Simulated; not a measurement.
Reactions of C$_{2}$H$_{9}$B$_{2}$N, SMILES `BN(B)CC`.

Isolated molecules relaxed with PBE0-D4/def2-TZVP; ΔE leaves out vibrations. CCSD(T)/CBS is the MP2 limit (def2-TZVPP, def2-QZVPP) plus CCSD(T) − MP2 in def2-TZVPP, frozen cores. This one scheme is used for every species. Functionals use def2-TZVPP. Triplets are unrestricted, without spin–orbit coupling. def2 core potentials past Kr. For As, I outer-core shells are correlated without core-valence functions, which leaves a few kJ/mol of doubt a bond. Scalar relativity is left out up to krypton. Each species was taken in one conformer, which may not be the lowest.

```csv
reaction,r2SCAN-D4 (eV),HF/CBS(def2) (eV),CCSD(T)/CBS(def2) (eV)
`BN(B)CC` + `CN[SiH2]Cl` → `BN(C)[SiH2]Cl` + `BNCC`,-0.44,-0.28,-0.40
`BN(B)CC` → `BN(B)C` + `[CH2]` (triplet),4.38,3.08,4.62
`BN(B)CC` + `C#COC` → `CC#COC` + `BN(B)C`,-0.09,-0.11,-0.03
`BN(B)CC` + `O[SiH](S)Cl` → `BO[SiH](S)Cl` + `BNCC`,-0.35,-0.42,-0.31
`BN(B)CC` + `OC[AsH2]` → `B[AsH]CO` + `BNCC`,0.73,0.85,0.75
`BN(B)CC` + `[OH][AlH][I]` → `CC[O][AlH][I]` + `BNB`,0.15,0.02,0.21
`BN(B)CC` + `N=CO` → `BN=CO` + `BNCC`,-0.21,0.04,-0.03
`BN(B)CC` + `C=C` → `BN(B)CC=C` + CH₄,-0.21,-0.09,-0.16
`BN(B)CC` + `FC([SiH3])S` → `BSC(F)[SiH3]` + `BNCC`,-0.03,0.16,0.05
`BN(B)CC` + `C=C1O[SiH2]1` → `B/C=C1\O[SiH2]1` + `BNCC`,0.50,0.65,0.63
```

Largest T1 diagnostic: 0.016, for `B/C=C1\O[SiH2]1`.

Wall times of runs on species here (3 to 15 atoms): PBE0-D4/def2-TZVPP single point (24 runs), 0.25 to 4.5 s each; PBE0-D4/def2-TZVP vibrational analysis (20 runs), 1.7 s to 3.9 min each. They ran on 2 to 4 threads of various AMD EPYC, Arm Neoverse and Intel Xeon processors (where recorded). Some hosts were shared with other jobs. The program was a development build.
